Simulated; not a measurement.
```yaml
crystal:
  periodic: [false, false, false]
  atoms:
    - {symbol: C, position_ang: [-0.465633, -0.183207, 0.602356]}
    - {symbol: C, position_ang: [0.302468, 0.018042, 0.069088]}
    - {symbol: C, position_ang: [0.751463, -0.858745, -0.203077]}
    - {symbol: O, position_ang: [0.158750, 0.459590, -0.636407]}
    - {symbol: Cd, position_ang: [-0.737292, 1.549394, -0.656171]}
    - {symbol: F, position_ang: [-1.623071, 2.196783, -0.766360]}
    - {symbol: H, position_ang: [-0.348258, -0.632892, 1.227575]}
    - {symbol: H, position_ang: [-1.018298, -0.606547, 0.147970]}
    - {symbol: H, position_ang: [-0.772632, 0.364449, 0.836289]}
    - {symbol: H, position_ang: [0.690925, 0.427889, 0.554882]}
    - {symbol: H, position_ang: [0.375486, -1.290541, -0.563630]}
    - {symbol: H, position_ang: [0.921089, -1.088877, 0.352111]}
    - {symbol: H, position_ang: [1.294517, -0.577794, -0.503341]}
basis:
  gaussian: {orbitals: def2-SVPD, final_grid: {core_spheres: 5, valence_spheres: 4, degree: 11}}
hamiltonian: {xc: {name: r2SCAN}}
output: {forces: true}
```

```sh
$ dft run in.yaml --threads 4 --pin off --events-out ev --progress --plain --max-ram 11315MiB
```

It prints (some lines left out):

```
Functional definition: r2SCAN
  name "r2SCAN"
  cite "Furness, Kaplan, Ning, Perdew & Sun, J. Phys. Chem. Lett. 11, 8208 (2020) doi:10.1021/acs.jpclett.0c02405"
  cite "Furness, Kaplan, Ning, Perdew & Sun, J. Phys. Chem. Lett. 11, 9248 (2020) doi:10.1021/acs.jpclett.0c03077"
  parent r2scan
  parameter k0 = 0.174
  parameter k1 = 0.065
  parameter a1 = 4.9479
  exchange = r2scan_x(k0 = k0, k1 = k1, a1 = a1)
  correlation = r2scan_c
1637 factors; their error is unknown
mean field evaluation 1: about -12334.9240 eV, gradient 1.9e2 eV
mean field evaluation 2: about -11800.7545 eV, gradient 4.9e2 eV
mean field evaluation 4: about -12387.3801 eV, gradient 6.9e1 eV
mean field evaluation 8: about -12393.1897 eV, gradient 4.4e-1 eV
mean field evaluation 16: about -12393.3290 eV, gradient 3.6e-2 eV
a density is far from that of the atoms, so the factors are made again for it
1974 factors; integrals over basis functions are off by at most 2.0e-4 eV
mean field evaluation 32: about -12393.3290 eV, gradient 4.4e-2 eV
mean field -12393.32901129 eV, -455.4464406649 hartree, gradient 3.9e-5 eV, S^2 0.000000; 0 other end points of the search recorded, 0 dependent functions left out
the calculation of the forces begins
reference -12393.32903387 eV, -455.4464414947 hartree; 31, 31 occupied and 165, 165 virtual orbitals, 1974 factors
Total energy: -12393.32903387 eV, -455.4464414947 hartree
Atom 0 at    -0.465633    -0.183207     0.602356 Å, force   -40.150319   -38.971298    25.246368 eV/Å
Atom 1 at     0.302468     0.018042     0.069088 Å, force    45.137450   -31.372598    59.052646 eV/Å
Atom 2 at     0.751463    -0.858745    -0.203077 Å, force     3.968268   -13.589001   -21.908575 eV/Å
Atom 3 at     0.158750     0.459590    -0.636407 Å, force    10.571919    46.906262  -124.338230 eV/Å
Atom 4 at    -0.737292     1.549394    -0.656171 Å, force   138.765623   -85.404572    15.998761 eV/Å
Atom 5 at    -1.623071     2.196783    -0.766360 Å, force  -179.498053   133.905468   -22.258974 eV/Å
Atom 6 at    -0.348258    -0.632892     1.227575 Å, force     3.607920   -16.163667    22.764172 eV/Å
Atom 7 at    -1.018298    -0.606547     0.147970 Å, force   -14.029605   -10.668129   -10.603883 eV/Å
Atom 8 at    -0.772632     0.364449     0.836289 Å, force   -26.412768    44.720120    21.018853 eV/Å
Atom 9 at     0.690925     0.427889     0.554882 Å, force    22.728242    18.740658    25.227139 eV/Å
Atom 10 at     0.375486    -1.290541    -0.563630 Å, force   -30.258470   -33.513807   -28.928439 eV/Å
Atom 11 at     0.921089    -1.088877     0.352111 Å, force    22.038745   -31.039038    63.962735 eV/Å
Atom 12 at     1.294517    -0.577794    -0.503341 Å, force    43.531046    16.449602   -25.232572 eV/Å
Dipole moment:    -0.268165     0.082942     0.115068 e Å
```

In this input the geometry is squeezed to about two thirds of its size. Self-consistency was reached. The result belongs to that input, not to the molecule as meant.
